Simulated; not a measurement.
The cluster Ge₂C₃ (the lowest singlet isomer of a short search), 5 atoms. Hardware: 4 threads of Arm Neoverse V2 on a shared host.

The 6-31G sets use Cartesian d functions. Correlated methods freeze 21 core orbitals; core or outer-core shells of Ge are correlated, in sets that lack core-valence functions.

(1) How many basis functions does each of these runs have, and roughly what does it cost? PBE-D4/def2-TZVP, charge 1 doublet, energy, from earlier orbitals; HF/STO-3G, charge 0 quintet, energy; PBE0-D4/def2-SVP, charge 0 quintet, energy with a search over starts; r2SCAN-D4/def2-TZVPD, charge 0 singlet, energy, from earlier orbitals; HF/6-31G, charge 0 singlet, energy; CCSD(T)/def2-TZVPP, charge 0 singlet, energy, from earlier orbitals; PBE0-D4/def2-TZVPD, charge 0 singlet, energy, from earlier orbitals; B3LYP-D4/6-31G, charge 0 singlet, energy; PBE-D4/def2-SVP, charge 1 doublet, relaxation, 5 steps; r2SCAN-D4/def2-TZVP, charge 0 quintet, energy, from earlier orbitals; PBE-D4/def2-SVP, charge 0 quintet, relaxation, 6 steps; PBE-D4/def2-TZVP, charge 0 triplet, energy, from earlier orbitals.

## Answers

(1) Other jobs shared the machine, so times can vary by a factor of up to 3. A dash marks memory too small to be measured apart from the calling script's.

```
                                                                  run  functions  fitting or Cholesky vectors  wall time  peak host memory (GiB)
                                   HF/6-31G, charge 0 singlet, energy         85                          881      0.5 s                       –
                                  HF/STO-3G, charge 0 quintet, energy         51                          552     0.75 s                       –
                             B3LYP-D4/6-31G, charge 0 singlet, energy         85                          881      0.9 s                       –
  PBE0-D4/def2-TZVPD, charge 0 singlet, energy, from earlier orbitals        219                         1374      3.3 s                    0.68
 PBE0-D4/def2-SVP, charge 0 quintet, energy with a search over starts        106                         1068      3.7 s                       –
r2SCAN-D4/def2-TZVPD, charge 0 singlet, energy, from earlier orbitals        219                         1268      4.5 s                       –
               PBE-D4/def2-SVP, charge 0 quintet, relaxation, 6 steps        106                         1176      4.9 s                       –
 r2SCAN-D4/def2-TZVP, charge 0 quintet, energy, from earlier orbitals        189                         1256      6.5 s                       –
    PBE-D4/def2-TZVP, charge 1 doublet, energy, from earlier orbitals        189                         1256       11 s                       –
    PBE-D4/def2-TZVP, charge 0 triplet, energy, from earlier orbitals        189                         1256       11 s                       –
               PBE-D4/def2-SVP, charge 1 doublet, relaxation, 5 steps        106                         1176       16 s                       –
  CCSD(T)/def2-TZVPP, charge 0 singlet, energy, from earlier orbitals        189                         1246       60 s                     2.1
```
